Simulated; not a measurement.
CH6O3Si2 can be A, `O=CO[SiH2][SiH2]O`, or B, `O=C(O)O[SiH2][SiH3]`.

Isolated molecules relaxed with PBE0-D4/def2-TZVP; ΔE leaves out vibrations. CCSD(T)/CBS is the MP2 limit (def2-TZVPP, def2-QZVPP) plus CCSD(T) − MP2 in def2-TZVPP, frozen cores. DFT in def2-TZVPP. B3LYP here is the variant with VWN-RPA as its local correlation; programs differ in this. Each species was taken in one conformer, which may not be the lowest.

**Question.** Which is lower in electronic energy at CCSD(T)/CBS, and by how much? (Estimate.)

**Answer.** Computed: A, by 90.2 kJ/mol.

**Question.** Give E(B) − E(A) in kJ/mol with B2PLYP, ωB97M-V, MP2/def2-TZVPP, B3LYP, CCSD/def2-TZVPP, CCSD(T)/def2-TZVPP, r2SCAN-D4. (Estimate.)

**Answer.** Computed: B2PLYP 88.3, ωB97M-V 81.6, MP2/def2-TZVPP 90.2, B3LYP 85.0, CCSD/def2-TZVPP 83.9, CCSD(T)/def2-TZVPP 84.4, r2SCAN-D4 78.7. None reverses the order clearly.

Largest T1 diagnostic: 0.015.

In def2-TZVPP, CCSD(T) changes the Hartree–Fock value by +6.5 kJ/mol (the triples alone add +0.5 kJ/mol) and MP2 changes it by +12.3 kJ/mol.

Wall-clock times of runs on species here (12 atoms): PBE0-D4/def2-TZVPP single point (2 runs), 2 to 2.1 s each; PBE0-D4/def2-TZVP relaxation (2 runs), 20 s each. They ran on one NVIDIA H100 GPU, with 2 threads of AMD EPYC 7R13. The hosts and some GPUs were shared with other jobs. The program was a development build.
